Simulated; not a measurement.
The numbers below are computed, except where a source is named.
Neutral oganesson, 118 electrons, occupied as [Rn] 5f14 6d10 7s2 7p6 (a chosen configuration; the ground configuration is not known). Code: a radial shooting solver on a logarithmic mesh with Libxc functionals. Model: Dirac Kohn-Sham, PBE, spin-unpolarised, spherical densities, finite nucleus; Fermi nuclear charge, rms radius 6.14 fm (estimated from 0.836 A^(1/3) + 0.57 fm).

X-ray form factor f0, the Fourier transform of the density (f0(0) = 118):

sin(theta)/lambda (1/angstrom),f0 (electrons)
0.05,116.263
0.1,111.869
0.15,106.321
0.2,100.623
0.25,95.170
0.3,90.065
0.4,80.922
0.5,73.099
0.6,66.417
0.8,55.735
1,47.719
1.25,40.366
1.5,35.004
2,27.210

Cost: the run behind this took 0.24 s of wall time on one thread (processor not recorded).
